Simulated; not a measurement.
Computed with an electronic-structure code on PBE0-D4/def2-TZVP structures; ΔE is electronic, products minus reactants. CCSD(T)/CBS adds triple-zeta CCSD(T) − MP2 to the extrapolated MP2 energy (def2 sets, frozen cores). This one scheme is used for every species. DFT in def2-TZVPP. B3LYP here is the variant with VWN-RPA as its local correlation; programs differ in this. Scalar relativity is left out up to krypton. Each species was taken in one conformer, which may not be the lowest.

Consider the redistribution: `C[O][Zn][OH]` + `COB(O)S` → `[OH][Zn][SH]` + `COB(O)OC`.

`C[O][Zn][OH]`:

```xyz
8

C    -0.793    0.077    1.331
O    -0.895    0.254   -0.055
Zn    0.434    0.129   -1.206
O     1.694    0.152   -2.444
H    -1.782    0.235    1.774
H    -0.105    0.792    1.804
H    -0.467   -0.934    1.609
H     1.914   -0.705   -2.814
```

`COB(O)S`:

```xyz
10

C    -0.238    0.982    1.243
O    -0.430   -0.301    0.686
B     0.034   -0.632   -0.546
O    -0.183   -1.885   -1.028
S     0.944    0.578   -1.569
H    -0.711    1.753    0.627
H     0.827    1.212    1.344
H    -0.697    0.987    2.231
H    -0.671   -2.423   -0.397
H     1.126   -0.271   -2.592
```

`[OH][Zn][SH]`:

Cartesian coordinates in Å:
```
O 0.416 0.495 1.763
Zn -0.036 0.284 0.062
S -0.708 0.095 -1.971
H 1.338 0.333 1.971
H -1.009 -1.207 -1.825
```

`COB(O)OC`:

```xyz
13

C     1.743   -0.371    1.159
O     0.525   -0.469    0.449
B     0.013    0.623   -0.180
O     0.681    1.816   -0.142
O    -1.171    0.548   -0.852
C    -1.897   -0.659   -0.940
H     1.671    0.357    1.971
H     1.960   -1.354    1.577
H     2.562   -0.073    0.499
H     0.209    2.497   -0.625
H    -2.961   -0.425   -0.862
H    -1.620   -1.355   -0.146
H    -1.714   -1.135   -1.907
```

```csv
level,ΔE (kJ/mol),difference from CCSD(T)/CBS
B3LYP-D4,-133.6,1.3
ωB97M-V,-138.0,-3.1
B2PLYP,-132.4,2.5
B3LYP,-135.4,-0.5
HF/def2-TZVPP,-157.3,-22.4
MP2/def2-TZVPP,-127.3,7.6
SCS-MP2/def2-TZVPP,-128.1,6.8
CCSD/def2-TZVPP,-135.3,-0.4
SCS-MP2/def2-QZVPP,-130.0,4.9
MP2/CBS(def2),-130.9,4.0
CCSD(T)/CBS,-134.9,0
```

Largest T1 diagnostic among the species: 0.017.

In def2-TZVPP, CCSD(T) changes the Hartree–Fock value by +26.0 kJ/mol (the triples alone add +4.0 kJ/mol) and MP2 changes it by +30.0 kJ/mol. From PBE to PBE0 (25 % exact exchange), in def2-TZVPP and without D4, ΔE moves by −10.8 kJ/mol.

CCSD(T)/CBS has its own doubt, a few kJ/mol, so smaller differences from it don't rank the levels.

Wall times of runs on species here (5 to 13 atoms): PBE0-D4/def2-TZVPP single point (4 runs), 1.7 to 4.3 s each on 2 to 4 threads; B97M-V/def2-TZVPP single point (3 runs), 4.2 to 7.5 s each on 2 to 4 threads; wB97M-V/def2-TZVPP single point (4 runs), 6 to 18 s each on 2 to 4 threads; CCSD(T)/def2-QZVPP single point, 25 s on one NVIDIA H100 GPU, with 2 threads; PBE0-D4/def2-TZVP relaxation (4 runs), 17 to 75 s each on 2 to 4 threads, plus one NVIDIA H100 GPU for one of the runs; CCSD(T)/def2-TZVPP single point (2 runs), 12 s to 2.7 min each on 2 to 4 threads, plus one NVIDIA H100 GPU for one of the runs. They ran on various AMD EPYC, Arm Neoverse and Intel Xeon processors. The hosts and some GPUs were shared, so the times are rough. The program was a development build.
